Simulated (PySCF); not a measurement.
BeCl2, triplet, geometry from GFN2-xTB (such geometries of metal compounds can be far from the true shape) (a higher spin typed on purpose: for a closed-shell molecule this is an excited state).

The PySCF input:
```python
from pyscf import gto, scf

mol = gto.M(
    atom='''
Be    0.85852233   -0.70764012    0.71422992
Cl    0.82809637    0.31174954   -0.97443787
Cl   -1.03010162   -0.14524598    0.80638377
''',
    basis='6-311g**',
    spin=2,
    verbose=4,
)

mf = scf.UHF(mol)
mf.kernel()
mo_i, mo_e, stable_i, stable_e = mf.stability(internal=True, external=True, return_status=True, nroots=6, tol=1e-6)
print('internally stable:', stable_i, ' externally stable:', stable_e)
if not stable_i:
    umf = mf.copy()
    umf.scf_summary = {}
    umf.kernel(umf.make_rdm1(mo_i, mf.mo_occ))
```

Q: What <S^2> does HF/6-311G** run with PySCF give?

A: 2.018

Q: What is the computed HOMO energy (HF/6-311G**)?

A: -8.24 eV

Q: What nuclear repulsion energy does HF/6-311G** give?

A: 94.9861 Eh

Q: Give the number of basis functions at the level HF/6-311G**.

A: 70

These values belong to the state on which the SCF converged, which isn't shown to be the lowest.
